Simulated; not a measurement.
Species: C₄H₈, charge 0, singlet. C4H8 (SMILES C/C=C/C).
B3LYP-D3(BJ)/def2-TZVP minimum from the program:
```
C
C 1 1.3282
H 1 1.0882 2 118.55
H 2 1.0882 1 118.55 3 180.00
C 1 1.4963 3 116.22 2 180.00
H 5 1.0911 1 111.39 3 -180.00
H 5 1.0941 6 108.10 1 122.47
H 5 1.0941 6 108.10 7 115.06
C 2 1.4963 4 116.22 1 -180.00
H 9 1.0911 2 111.39 4 180.00
H 9 1.0941 10 108.10 2 -122.47
H 9 1.0941 10 108.10 11 -115.06
```

Total energies in hartree. UHF or UKS for unpaired electrons; spin-orbit terms are left out. Correlated methods leave the cores frozen. No relativity. Where a partner has so few electrons that a lower coupled-cluster level is exact, that level stands in.

| species | HF/cc-pVTZ | CCSD(T)/cc-pVTZ | HF/cc-pVQZ | CCSD(T)/cc-pVQZ | CCSD(T)/cc-pVDZ | CCSDT(Q)/cc-pVDZ |
|---|---|---|---|---|---|---|
| 1: C4H8 (SMILES C/C=C/C) | -156.16781 | -156.92539 | -156.17790 | -156.97173 | -156.75798 | -156.76017 |
| 2: C (triplet) | -37.69157 | -37.78076 | -37.69331 | -37.78654 | -37.76038 | -37.76071 |
| 3: H (doublet) | -0.49981 | -0.49981 | -0.49995 | -0.49995 | -0.49928 | -0.49928 |

Problem. Work out the enthalpy of formation at 298 K (by atomisation, with harmonic B3LYP-D3(BJ) thermal terms and the atoms' measured values of the G2/97 table; no spin-orbit terms) in kJ/mol: take Hartree-Fock from cc-pVQZ, extrapolate the CCSD(T) correlation energy as X^-3 (X = 3, 4), and add CCSDT(Q) - CCSD(T) in cc-pVDZ. The further terms named in the bracket sum to +1.84127 hartree. 1 hartree = 2625.5 kJ/mol.

Solution. 
Species 1: correlation (64·(-0.79383) - 27·(-0.75758))/37 = -0.82028; step -0.00219; E1 = -156.17790 + (-0.82028) + (-0.00219) = -157.00037
Species 2: correlation (64·(-0.09323) - 27·(-0.08919))/37 = -0.09618; step -0.00033; E2 = -37.69331 + (-0.09618) + (-0.00033) = -37.78982
Species 3: correlation (64·(0.00000) - 27·(0.00000))/37 = 0.00000; step +0.00000; E3 = -0.49995 + (0.00000) + (+0.00000) = -0.49995
+1·E1 -4·E2 -8·E3 +1.84127 = -0.00022 hartree = -0.6 kJ/mol. Measured: -2.7 kcal/mol, -11.2 kJ/mol (Active Thermochemical Tables 1.112 (ions: stationary electron), as tabulated in the package chemicals); atomic spin-orbit terms, which the calculations lack, would raise the computed values. The composite differs from it by +10.6 kJ/mol; core, relativistic and spin-orbit terms are not in it. Of these, core correlation is the largest for a hydrocarbon; it strengthens the binding and would lower the computed value.
